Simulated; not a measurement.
Results of a calculation; reference values are marked as such.
Species: Ni III. Configuration: [Ar] 3d8. Level of theory: scalar-relativistic Kohn-Sham, exchange-only LDA, spin-polarised, spherical densities, finite nucleus; open shells are filled with parallel spins first; Fermi nuclear charge, rms radius 3.7757 fm (a radial shooting solver on a logarithmic mesh with Libxc functionals).

Local quantities along the radius. ELF = 1/(1 + alpha^2) is the electron localisation function; alpha = (tau - tau_W)/tau_unif compares the Pauli kinetic energy density with that of the uniform gas (summed over spins); r v_xc is r times the local exchange-correlation potential of spin up (hartree bohr); -r V(r) is the screened charge that the Kohn-Sham potential of spin up presents (atomic units). tau is taken from the large components.

r (bohr)	ELF	alpha	r v_xc	-r V(r)
0.002911	1.000	0.01742	-0.06943	27.69
0.003701	1.000	0.01816	-0.08668	27.61
0.004743	1.000	0.01938	-0.1085	27.50
0.006029	1.000	0.02119	-0.1343	27.36
0.007665	0.999	0.02387	-0.1650	27.19
0.009822	0.999	0.02807	-0.2024	26.96
0.01249	0.999	0.03443	-0.2441	26.68
0.016	0.998	0.04518	-0.2921	26.31
0.02034	0.996	0.06323	-0.3416	25.88
0.02607	0.990	0.09825	-0.3930	25.32
0.03314	0.973	0.1673	-0.4386	24.67
0.04212	0.908	0.3177	-0.4758	23.89
0.05398	0.694	0.6633	-0.5031	22.95
0.06862	0.393	1.244	-0.5254	21.88
0.08794	0.285	1.586	-0.5653	20.60
0.1118	0.428	1.157	-0.6383	19.22
0.1421	0.685	0.6784	-0.7319	17.68
0.1821	0.810	0.4842	-0.8095	15.96
0.2315	0.762	0.5588	-0.8313	14.21
0.2967	0.417	1.183	-0.8006	12.35
0.3771	0.192	2.050	-0.7966	10.51
0.4794	0.412	1.195	-0.8936	8.698
0.6144	0.722	0.6199	-1.016	6.889
0.781	0.772	0.5441	-1.057	5.354
1.001	0.669	0.7034	-0.9959	4.155
1.272	0.430	1.151	-0.8661	3.384
1.63	0.180	2.132	-0.7022	2.894
2.073	0.062	3.903	-0.5412	2.601
2.635	0.017	7.638	-0.3854	2.400
3.377	0.003	19.24	-0.2385	2.241

On this mesh the ELF has minima near r = 0.088, 0.38 bohr, which separate the shells, and maxima near 0.21 (0.81), 0.78 (0.77).

Run time: the calculation behind this took 0.17 s of wall time on one thread of Arm Neoverse N1. The host was shared with other jobs.
